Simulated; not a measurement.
A nudged elastic band was laid between two geometries of CH8O2Si2 (13 atoms, charge 0, multiplicity 1).

All numbers below come from RKS CAM-B3LYP-D4/6-31G.

```yaml
movable_images: 7
climbing_image: yes
spring: 5.0 eV/Å²
optimiser: quadratic models (default)
start_path: through a guess of the saddle point
force_threshold: 0.05 eV/Å
iteration_limit: 40
end_points: relaxed
```

First end point:

```xyz
13
Properties=species:S:1:pos:R:3
O 1.126 -0.253 2.535
C 0.114 -0.139 1.498
Si 1.061 -0.296 -0.158
Si -0.525 -0.007 -1.861
O -1.656 1.076 -1.108
H 0.738 -0.127 3.421
H -0.643 -0.930 1.581
H -0.406 0.826 1.526
H 1.705 -1.644 -0.264
H 2.123 0.755 -0.234
H -1.203 -1.296 -2.245
H 0.035 0.586 -3.127
H -2.449 1.415 -1.550
```

Last end point:

```xyz
13
Properties=species:S:1:pos:R:3
O -0.535 0.732 1.484
C 0.352 -0.435 1.454
Si 1.152 -0.464 -0.306
Si -0.590 0.093 -1.800
O -1.528 1.292 -0.992
H -0.897 0.892 2.374
H 1.123 -0.346 2.227
H -0.219 -1.352 1.635
H 1.741 -1.829 -0.520
H 2.269 0.535 -0.325
H -1.393 -1.143 -2.105
H -0.071 0.648 -3.090
H -1.384 1.342 -0.020
```

**Question.** Which bonds break or form, and what moves?

**Answer.** No bond is made or broken. The dihedral H12–Si4–O5–H13 goes from 58 to -139°.

**Question.** What energy profile does the band end with?

**Answer.** The run converged. The highest image is number 4 of 0 to 8, 0.112 eV above the first end and 0.368 eV above the last; the last end lies 0.256 eV below the first. A vibrational analysis at the climbing image gives one clearly imaginary mode, 87i cm⁻¹: a first-order saddle point. Limits of this set-up: no polarisation functions.

```json
{"image": "0", "path coordinate (Å)": "0.00", "energy (eV)": "0.000", "dihedral H12–Si4–O5–H13 (°)": "58"}
{"image": "1", "path coordinate (Å)": "0.82", "energy (eV)": "0.011", "dihedral H12–Si4–O5–H13 (°)": "52"}
{"image": "2", "path coordinate (Å)": "1.63", "energy (eV)": "0.072", "dihedral H12–Si4–O5–H13 (°)": "18"}
{"image": "3", "path coordinate (Å)": "2.45", "energy (eV)": "0.087", "dihedral H12–Si4–O5–H13 (°)": "-65"}
{"image": "4", "path coordinate (Å)": "3.27", "energy (eV)": "0.112", "dihedral H12–Si4–O5–H13 (°)": "-71"}
{"image": "5", "path coordinate (Å)": "4.13", "energy (eV)": "0.080", "dihedral H12–Si4–O5–H13 (°)": "-85"}
{"image": "6", "path coordinate (Å)": "4.99", "energy (eV)": "-0.011", "dihedral H12–Si4–O5–H13 (°)": "-116"}
{"image": "7", "path coordinate (Å)": "5.86", "energy (eV)": "-0.167", "dihedral H12–Si4–O5–H13 (°)": "-136"}
{"image": "8", "path coordinate (Å)": "6.72", "energy (eV)": "-0.256", "dihedral H12–Si4–O5–H13 (°)": "-139"}
```

**Question.** What is the geometry of the highest image?

**Answer.** 
```xyz
13
Properties=species:S:1:pos:R:3:forces:R:3
O 0.747 0.570 2.320 0.02 0.03 0.02
C 0.202 -0.515 1.520 -0.01 -0.03 -0.01
Si 0.996 -0.323 -0.227 -0.01 0.00 0.01
Si -0.684 -0.027 -1.850 0.00 0.01 0.00
O -1.785 1.218 -1.354 -0.01 -0.01 0.00
H 0.391 0.543 3.229 0.00 0.00 0.00
H 0.457 -1.495 1.943 0.00 0.01 -0.01
H -0.891 -0.447 1.456 0.00 0.00 0.00
H 1.801 -1.543 -0.574 0.00 -0.01 0.00
H 1.913 0.858 -0.195 0.00 0.00 0.00
H -1.543 -1.244 -1.965 0.00 0.00 0.00
H -0.083 0.267 -3.199 0.00 0.00 0.00
H -1.501 2.104 -1.088 0.01 0.00 0.00
```

**Question.** What are the harmonic wavenumbers there?

**Answer.** 87i, 29, 90, 177, 243, 284, 324, 399, 431, 541, 647, 705, 708, 718, 766, 862, 907, 910, 919, 948, 1015, 1214, 1234, 1400, 1546, 2163, 2180, 2220, 2227, 3047, 3096, 3668, 3817 cm⁻¹.

Time of the run: 16 min on 1 thread of Arm Neoverse N1, on a shared host, peak memory 0.25 GiB.
